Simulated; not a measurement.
The numbers below are computed, except where a source is named.
Problem. Coulomb parameter of the 3d shell of the iron ion Fe+ in the model configuration [Ar] 3d4 4s1 4p2, as a second difference U = [E(n + 0.25) + E(n - 0.25) - 2 E(n)] / (0.25)^2 with all orbitals relaxed. "Bare": the charge of the atom changes with n. "Screened": the 4p shell takes up the change at fixed total charge, which measures U(3d,3d) + U(4p,4p) - 2 U(3d,4p). Code: a radial shooting solver on a logarithmic mesh with Libxc functionals. Model: scalar-relativistic Kohn-Sham, PBE, spin-unpolarised, spherical densities, point nucleus. Estimate both.

Solution. U(bare) = 16.780 eV, U(screened by 4p) = 6.393 eV, against the Slater integral F0(3d,3d) = 26.289 eV with frozen orbitals.

Timing: 5 timed runs behind this needed 0.08 to 0.09 s of wall time each (median 0.08 s), on one thread (processor not recorded).
